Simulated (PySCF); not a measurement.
GeH₄Mg, SMILES [MgH][GeH3]. Heavy atoms are numbered as in [MgH:1][GeH3:3]. Hydrogens are named by the atom that carries them.

Geometry optimised at B3LYP-D3(BJ)/def2-TZVP.

All values below come from B3LYP/def2-TZVPD (PySCF).

Mulliken values depend strongly on the basis, most of all with diffuse functions as here. Atomic charges (e), one atom of each kind:

| atom | IAO | meta-Löwdin | Mulliken |
|---|---|---|---|
| Mg1 (MgH) | 1.18 | 1.07 | 0.24 |
| H on Mg1 | -0.56 | -0.50 | -0.12 |
| Ge3 (GeH3) | -0.39 | -0.42 | -0.13 |
| H on Ge3 | -0.08 | -0.05 | 0.00 |
